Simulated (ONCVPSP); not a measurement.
What one change does to a pseudopotential (neptunium (Np), ONCV)

```
Element                 : Np (Z = 93)
Generator               : ONCVPSP 4.0.1
Type                    : optimised norm-conserving Vanderbilt (ONCV)
Functional              : PBE
Relativity              : non-relativistic
Frozen core             : [Xe] 4f14 5d10
Valence charge          : 15
Reference configuration : 5f4 6s2 6p6 6d1 7s2
Partial waves           : 6s+7s: rc 2.50 bohr, ncon 4, nbas 8, qcut 5.4 1/bohr, 2 projectors; 6p: rc 2.65 bohr, ncon 4, nbas 7, qcut 5 1/bohr, 2 projectors, debl 0.6 Ha; 6d: rc 4.00 bohr, ncon 5, nbas 10, qcut 4 1/bohr, 1 projector; 5f: rc 1.20 bohr, ncon 4, nbas 7, qcut 10.7 1/bohr, 2 projectors, debl 2.8 Ha
Local potential         : polynomial inside 0.85 bohr (lpopt 3, dvloc0 6 Ha)
Core correction         : polynomial model core, fcfact 0.5
```

In the p channel the program set the typed energies aside and used -0.839, 0.250 Ha.

All-electron outer shells of the reference configuration (PBE, non-relativistic, ld1.x):

```tsv
shell	level (eV)	outermost node (bohr)	outermost maximum (bohr)
5d	-110.70	0.42	0.78
6s	-36.92	0.87	1.52
6p	-22.83	0.91	1.66
5f	-11.14	0.42	0.96
6d	-3.75	1.04	2.24
7s	-3.47	1.98	4.02
```

Change: f: qcut 15.6.

Cutoffs: the cutoffs (Ha) at which the residual kinetic energy of the hardest occupied pseudo-wave falls to 1 and 0.1 mHa per electron; they do not see the model core or the augmentation charge, which bear on the density cutoff. Errors are all-electron minus pseudo energies relative to the spin-unpolarised reference configuration.

Question: How do hardness, ghosts and transferability respond?

Answer: The potential gets neither clearly harder nor softer (58 Ha and 128 Ha → 76 Ha and 89 Ha); both files keep a bound ghost (d, p, s); the lowest positive-energy flag moves from s at 96.8 eV to f at 36.7 eV; the errors of the 4 common tests hardly move; the range in which the f phases agree narrows (upper end at the end of the scan → 1.3).

| quantity | base | changed |
| --- | --- | --- |
| cutoff, loose | 58 Ha | 76 Ha |
| cutoff, tight | 128 Ha | 89 Ha |
| loose cutoff by channel | s 9.5 Ha, p 7.7 Ha, d 4.9 Ha, f 58 Ha | s 9.5 Ha, p 7.7 Ha, d 4.9 Ha, f 76 Ha |
| bound ghosts | s, p, d | s, p, d |
| GHOST(+) flags under 300 eV | s at 96.8 eV | f at 36.7 eV, s at 96.8 eV |
| error for 5f4 6s2 6p6 6d1 7s1, meV [ΔE 5.66 eV] | -0.2 | -0.2 |
| error for 5f4 6s2 6p6 6d1 7s0, meV [ΔE 16.03 eV] | -1.7 | -1.7 |
| error for 5f4 6s2 6p6 6d0 7s0, meV [ΔE 35.33 eV] | +6.3 | +6.3 |
| error for 5f3 6s2 6p6 6d1 7s2, meV [ΔE 17.08 eV] | -74 | -83 |
| s: phases at 2.54 bohr within 0.05 rad from the reference energy up to (Ha; the scan ends near 5) | 3.1 | 3.1 |
| p: phases at 2.69 bohr within 0.05 rad from the reference energy up to (Ha; the scan ends near 5) | 4.2 | 4.2 |
| d: phases at 4.07 bohr within 0.05 rad from the reference energy up to (Ha; the scan ends near 5) | 2.1 | 2.1 |
| f: phases at 1.22 bohr within 0.05 rad from the reference energy up to (Ha; the scan ends near 5) | to the end of the scan | 1.3 |
| rms error of d²Exc/dni dnj with the model core, mHa | 0.79 | 0.77 |

 A true bound ghost makes a file unfit for plane-wave use even where its test errors are small: the radial tests pick states by their node count and pass the ghost by.

The phases are scanned on a grid, which can step over a narrow ghost, so a range of agreement may be shorter than given.

Time and hardware: two timed runs behind this took 5.1 s of wall time each, on one thread (processor not recorded).
